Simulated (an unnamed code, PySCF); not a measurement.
Noncovalent pair: HF (SMILES F) (first 2 atoms) with CH6Si (SMILES C[SiH3]); geometry from B3LYP-D3(BJ)/def2-TZVP.
(charge 0, multiplicity 1):
```xyz
10

F      0.4622     0.6342    -0.3607
H      0.7698     0.1600     0.3807
C     -1.2014     0.5199     2.6556
Si     0.2964    -0.5380     3.0190
H     -0.9048     1.5291     2.3663
H     -1.8417     0.5905     3.5367
H     -1.7883     0.0970     1.8390
H      1.1703    -0.6310     1.8088
H     -0.0782    -1.9256     3.3732
H      1.1324     0.0369     4.0969
```

Monomers are frozen at their geometry in the pair; levels with a basis set take the counterpoise correction.

Cores are frozen in the correlated methods. CBS(a, b) extrapolates the correlation energy as X⁻³ and adds the Hartree–Fock energy of set b.

Codes used: the unnamed code with Gaussian orbitals; PySCF for the dispersion terms.

The comparison value is -2.46 kcal/mol (MP2/CBS(aug-cc-pV(D+d)Z, aug-cc-pV(T+d)Z) + ΔCCSD(T)/aug-cc-pV(D+d)Z). It is a level with limits of its own, not the exact answer.

Q: Order these levels by how close they come to the comparison value for the interaction energy, closest first: PBE0/def2-TZVPPD, r2SCAN-D4/def2-TZVPPD, PBE/def2-TZVPPD. Give each level's value less the comparison value.

A: PBE0/def2-TZVPPD (-0.10 kcal/mol), PBE/def2-TZVPPD (-0.44 kcal/mol), r2SCAN-D4/def2-TZVPPD (-0.75 kcal/mol)
